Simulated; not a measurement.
All-electron atom: Os19+ in [Kr] 4d10 4f11.

Method: Dirac Kohn-Sham, BLYP, spin-unpolarised, spherical densities, finite nucleus; open shells fill j = l - 1/2 first; Fermi nuclear charge, rms radius 5.4126 fm; computed with a radial shooting solver on a logarithmic mesh with Libxc functionals.

Energy parts (hartree):
part                       energy
total                 -17141.0676
kinetic                19460.7540
electron-nucleus      -41947.8066
Hartree                 5670.5552
exchange-correlation    -324.5702

Orbitals (lengths in bohr, moments of r in powers of bohr; r(max) is where P^2 peaks; r(90%) holds 90 % of the orbital's charge):
1s1/2: occ. 2; eigenvalue (hartree) -2727.494; <r^2> 0.0004336; r(90%) 0.0323; r(max) 0.01103
2s1/2: occ. 2; eigenvalue (hartree) -488.9598; <r^2> 0.006584; r(90%) 0.116; r(max) 0.06360
2p1/2: occ. 2; eigenvalue (hartree) -469.0371; <r^2> 0.004682; r(90%) 0.102; r(max) 0.04709
2p3/2: occ. 4; eigenvalue (hartree) -412.7295; <r^2> 0.005877; r(90%) 0.113; r(max) 0.05414
3s1/2: occ. 2; eigenvalue (hartree) -126.8582; <r^2> 0.04284; r(90%) 0.284; r(max) 0.1790
3p1/2: occ. 2; eigenvalue (hartree) -117.9196; <r^2> 0.03918; r(90%) 0.276; r(max) 0.1673
3p3/2: occ. 4; eigenvalue (hartree) -105.6217; <r^2> 0.04567; r(90%) 0.297; r(max) 0.1817
3d3/2: occ. 4; eigenvalue (hartree) -90.60723; <r^2> 0.03523; r(90%) 0.270; r(max) 0.1420
3d5/2: occ. 6; eigenvalue (hartree) -87.94111; <r^2> 0.03700; r(90%) 0.276; r(max) 0.1459
4s1/2: occ. 2; eigenvalue (hartree) -39.70225; <r^2> 0.2054; r(90%) 0.611; r(max) 0.4032
4p1/2: occ. 2; eigenvalue (hartree) -35.92456; <r^2> 0.2094; r(90%) 0.622; r(max) 0.4018
4p3/2: occ. 4; eigenvalue (hartree) -32.92980; <r^2> 0.2402; r(90%) 0.665; r(max) 0.4308
4d3/2: occ. 4; eigenvalue (hartree) -26.69515; <r^2> 0.2506; r(90%) 0.692; r(max) 0.4238
4d5/2: occ. 6; eigenvalue (hartree) -26.12213; <r^2> 0.2608; r(90%) 0.706; r(max) 0.4326
4f5/2: occ. 6; eigenvalue (hartree) -18.14912; <r^2> 0.2778; r(90%) 0.760; r(max) 0.3867
4f7/2: occ. 5; eigenvalue (hartree) -18.02256; <r^2> 0.2829; r(90%) 0.766; r(max) 0.3907
5s1/2: occ. 0; eigenvalue (hartree) -17.48346; <r^2> 0.8277; r(90%) 1.21; r(max) 0.8365
5p1/2: occ. 0; eigenvalue (hartree) -16.03245; <r^2> 0.8935; r(90%) 1.26; r(max) 0.8648
5p3/2: occ. 0; eigenvalue (hartree) -15.21969; <r^2> 0.9924; r(90%) 1.32; r(max) 0.9163

The highest occupied level is 4f7/2 at -490.42 eV. Summed over all electrons, <r^2> = 8.195 bohr^2, which gives a Langevin (diamagnetic) susceptibility term of -6.49 x 10^-6 cm^3/mol.

Run time: the run behind this needed 0.12 s on one thread (processor not recorded).
